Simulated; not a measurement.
Problem. Species: neutral moscovium. Configuration: [Rn] 5f14 6d10 7s2 7p1 7d2 (a chosen configuration; the ground configuration is not known). Calculated with a radial shooting solver on a logarithmic mesh with Libxc functionals: scalar-relativistic Kohn-Sham, PBE, spin-polarised, spherical densities, point nucleus; open shells are filled with parallel spins first (spin-orbit coupling, left out, can overturn this in heavy ions). Some entries of the table are withheld. Estimate them.

orbital  occ.  eigenvalue (hartree)  <r> (bohr)
1s up       1             -7688.210    0.009176
1s down     1             -7688.210    0.009176
2s up       1             -1588.693     0.03870
2s down     1             -1588.693     0.03870
2p up       3             -1154.410     0.04013
2p down     3             -1154.410     0.04013
3s up       1             -428.5353      0.1017
3s down     1             -428.5351      0.1017
3p up       3             -313.4837      0.1132
3p down     3             -313.4835      0.1132
3d up       5             -250.4441      0.1048
3d down     5             -250.4439      0.1048
4s up       1             -124.4392      0.2171
4s down     1             -124.4388      0.2171
4p up       3             -87.41044      0.2479
4p down     3             -87.41011      0.2479
4d up       5             -63.45930      0.2563
4d down     5             -63.45895      0.2563
4f up       7             -41.73545      0.2425
4f down     7             -41.73512      0.2425
5s up       1             -33.52220      0.4267
5s down     1             -33.52152      0.4267
5p up       3             -21.16067      0.5006
5p down     3             -21.16007      0.5006
5d up       5             -12.34468      0.5624
5d down     5             -12.34396      0.5624
6s up       1              -6.82950      0.8558
6s down     1              -6.82767      0.8558
5f up       7              -4.34304      0.6560
5f down     7              -4.34201      0.6559
6p up       3              -3.38881         (1)
6p down     3              -3.38676         (2)
6d up       5              -1.03269         (3)
6d down     5              -1.02543         (4)
7s up       1              -0.91993       1.996
7s down     1              -0.89946       1.981
7p up       1              -0.33019         (5)
7p down     0              -0.29443         (6)
7d up       2              -0.04938       6.163

Solution. 
(1) 6p up <r> (bohr): 1.078
(2) 6p down <r> (bohr): 1.077
(3) 6d up <r> (bohr): 1.462
(4) 6d down <r> (bohr): 1.454
(5) 7p up <r> (bohr): 2.963
(6) 7p down <r> (bohr): 2.904

The calculation behind this needed 0.46 s (wall time) on one thread of Arm Neoverse V2. The host was shared with other jobs.
